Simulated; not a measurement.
Ideal-gas functions of BrFH₂O₂Sn, SMILES `[OH][Sn]([OH])([F])[Br]` at 298.15 K and 1 bar, from a frequency run at PBE0-D4/def2-TZVP.

Molar mass 251.63 g/mol, point group C1 (symmetry number 1), electronic degeneracy 1, moments of inertia 173.175, 482.116, 491.223 u Å². Harmonic wavenumbers (cm⁻¹, unscaled): 86, 110, 137, 140, 171, 178, 218, 283, 632, 653, 669, 874, 894, 3868, 3875.

Use S(trans) = R[1.5 ln M + 2.5 ln T − 1.1517]; rotational temperatures θ = 24.2544 K / I; S(rot) = R[ln(√π/σ · √(T³/θAθBθC)) + 1.5]; for each mode x = 1.438777 ν̃/T, S = R[x/(eˣ − 1) − ln(1 − e⁻ˣ)] and H = RT x/(eˣ − 1); 1 cm⁻¹ = 0.0119627 kJ/mol; R = 8.31446 J/(mol·K).

Q: By hand: the entropy, in J/(mol·K).

A: Translation 177.8. Rotation: θ = 0.1401, 0.0503, 0.0494 K, giving 121.4. Vibration, mode by mode: 15.69, 13.68, 11.90, 11.73, 10.14, 9.83, 8.27, 6.34, 1.66, 1.54, 1.44, 0.65, 0.60, 0.00, 0.00, in all 93.5. Electronic 0.0. Sum 392.7 J/(mol·K).

Q: By hand: H − E and G − E in kJ/mol, counted from the electronic energy.

A: Zero-point energy ½ × 12788 × 0.0119627 = 76.5; thermal vibration 14.4; translation, rotation and pV give 4 RT = 9.9. H − E = 100.8 kJ/mol, and G − E = 100.8 − 298.15 × 392.7/1000 = -16.3 kJ/mol.

Vibration gives 24 % of the entropy, 53.0 J/(mol·K) of it from the modes under 150 cm⁻¹: soft modes count most, and the harmonic formula is weakest for them. The sum counts one conformer and one mirror image; others add a mixing term.

Wall-clock times of runs on this molecule (7 atoms): PBE0-D4/def2-TZVP relaxation, 39 s; PBE0-D4/def2-TZVP vibrational analysis, 2 min. They ran on 4 threads of Arm Neoverse V2. The hosts were shared, so the times are rough. The program was a development build.
